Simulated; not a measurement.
An input meant for trans-Sn(SMe2)2F4 (C₄H₁₂F₄S₂Sn) (charge 0, singlet).

```yaml
crystal:
  periodic: [false, false, false]
  atoms:
    - {symbol: Sn, position_ang: [-0.003213, 0.000506, 0.001403]}
    - {symbol: S, position_ang: [-0.098846, 0.009980, 2.649893]}
    - {symbol: C, position_ang: [-1.300253, -1.357864, 2.783984]}
    - {symbol: C, position_ang: [-1.192341, 1.466196, 2.775818]}
    - {symbol: H, position_ang: [-2.122914, -1.166399, 2.068635]}
    - {symbol: H, position_ang: [-1.653937, -1.438027, 3.829581]}
    - {symbol: H, position_ang: [-0.758725, -2.270646, 2.472852]}
    - {symbol: H, position_ang: [-2.027361, 1.334215, 2.061275]}
    - {symbol: H, position_ang: [-1.538975, 1.578601, 3.820890]}
    - {symbol: H, position_ang: [-0.582828, 2.333564, 2.460330]}
    - {symbol: S, position_ang: [0.100774, -0.014105, -2.646864]}
    - {symbol: C, position_ang: [1.198826, -1.466895, -2.775373]}
    - {symbol: C, position_ang: [1.297145, 1.357742, -2.785965]}
    - {symbol: H, position_ang: [2.035276, -1.331595, -2.063189]}
    - {symbol: H, position_ang: [1.542728, -1.579357, -3.821224]}
    - {symbol: H, position_ang: [0.592968, -2.335597, -2.456844]}
    - {symbol: H, position_ang: [2.122294, 1.170254, -2.072326]}
    - {symbol: H, position_ang: [1.648270, 1.437470, -3.832568]}
    - {symbol: H, position_ang: [0.753189, 2.269320, -2.475271]}
    - {symbol: F, position_ang: [1.992147, -0.072851, -0.088248]}
    - {symbol: F, position_ang: [-1.998630, 0.074581, 0.089683]}
    - {symbol: F, position_ang: [0.070369, 1.988788, -0.004549]}
    - {symbol: F, position_ang: [-0.075965, -1.987881, 0.008096]}
basis:
  gaussian: {orbitals: def2-mTZVPP}
hamiltonian: {xc: {name: SVWN5}}
charge: 1
output: {forces: true}
```

```sh
$ dft run in.yaml --threads 4 --pin off --events-out ev --progress --plain --max-ram 6963MiB
```

It prints (some lines left out):

```
Error: YAML parse error: error: line 30 column 1: unknown field `charge`, expected one of crystal, accuracy, basis, kpoints, hamiltonian, magnetization, projection, total_charge, correlation, batch, efield, external_charges, scf, relax, neb, saddle, md, ramp, phonons, dielectric, real_time, elastic, magnetic_configurations, gw, evaluate, workflow, output, checkpoint, execution
28 |   gaussian: {orbitals: def2-mTZVPP}
29 | hamiltonian: {xc: {name: SVWN5}}
30 | charge: 1
31 | output: {forces: true}
```

Task: What is wrong with this run?

Result: The input holds a key that doesn't belong there (the charge goes under total_charge). The input was rejected before any iteration.

The calculation behind this (23 atoms in its input) lasted 0.05 s of wall time on 4 threads of Arm Neoverse V2. The host was shared, and the program was a development build.
